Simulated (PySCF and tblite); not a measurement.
The numbers below are computed, except where a source is named.
System: C₃H₁₂P₂SSi₂, numbered as in [CH3:1][S:2][Si@@H:3]1[CH2:4][CH2:5][Si@@H:6]([PH2:7])[PH:8]1.

Geometries: GFN2-xTB; energies: PBE0/pcSseg-1 + D3(BJ); zero-point and thermal terms from GFN2-xTB harmonic modes (soft modes blended into free rotors). Rate constants are transition-state-theory values, counting equivalent paths, without tunnelling. Run with tblite and PySCF.

(1) How high is the barrier to the pyramidal inversion at P8, through which structure does it pass, and what rate follows at 298 K?

Answers

(1) The electronic barrier is 18.6 kcal/mol and ΔG‡(298 K) 18.3 kcal/mol, over a C1 saddle with an imaginary mode of 536i cm⁻¹ (GFN2-xTB). With 1 equivalent path, k is 0.25 s⁻¹, a mean lifetime of the start of 4 s against this motion. The end lies 1.2 kcal/mol above the start in free energy.
